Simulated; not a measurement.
Reactions of `B[N]([GeH3])C=C`.

Gas-phase electronic energies from the program, PBE0-D4/def2-TZVP geometries. CCSD(T)/CBS adds triple-zeta CCSD(T) − MP2 to the extrapolated MP2 energy (def2 sets, frozen cores). This one scheme is used for every species, atoms too. DFT in def2-TZVPP. Open shells (•) are unrestricted, without spin–orbit coupling. Spin–orbit coupling would lower the free atoms: a little for B, C; clearly for Ge. Bonds to Ge are less sure, by a few kJ/mol each and by 10 to 20 or more in all where they break to atoms, as the def2 sets lack core-valence functions. Scalar relativity is left out up to krypton. Each species was taken in one conformer, which may not be the lowest. Close contacts that the SMILES don't draw, and that count in the energies: Ge···N 2.48 Å in `CN1[BH][GeH2][CH2]1`.

```csv
reaction,r2SCAN-D4 (eV),PBE-D4 (eV),CCSD(T)/CBS(def2) (eV)
`B[N]([GeH3])C=C` + `C=C=C` → `C=C=[CH][GeH3]` + `BNC=C`,-0.07,-0.09,0.02
`B[N]([GeH3])C=C` + `O[SiH](O)O` → `O[SiH](O)[O][GeH3]` + `BNC=C`,-0.45,-0.40,-0.36
`B[N]([GeH3])C=C` → B• + 2 C• + Ge• + 8 H• + N•,48.93,49.64,48.78
`B[N]([GeH3])C=C` → `CN1[BH][GeH2][CH2]1`,0.21,0.08,0.22
`B[N]([GeH3])C=C` → `B[CH]([GeH3])C=N`,1.26,1.21,1.31
`B[N]([GeH3])C=C` → `[BH2][GeH2][C](C)=N`,1.72,1.64,1.75
`B[N]([GeH3])C=C` + `OCO` → `BOCO` + `C=C[NH][GeH3]`,0.03,0.07,0.12
`B[N]([GeH3])C=C` + `BNCC` → `BN(B)CC` + `C=C[NH][GeH3]`,0.50,0.54,0.52
`B[N]([GeH3])C=C` + `CCN` → `CC[NH][GeH3]` + `BNC=C`,-0.05,-0.05,0.01
`B[N]([GeH3])C=C` + `BC=C` → `C=CBC=C` + `B[NH][GeH3]`,-0.68,-0.65,-0.66
```

Largest T1 diagnostic: 0.014, for B•.

Wall times of runs on species here (7 to 14 atoms): PBE-D4/def2-TZVPP single point (19 runs), 0.75 to 9.5 s each on 2 to 4 threads, plus one NVIDIA H100 GPU for 4 of the runs; PBE0-D4/def2-TZVP vibrational analysis (11 runs), 21 s to 2.9 min each on 2 to 4 threads, plus one NVIDIA H100 GPU for one of the runs. They ran on various AMD EPYC, Arm Neoverse and Intel Xeon processors (where recorded). Some hosts and some GPUs were shared, and the program was a development build.
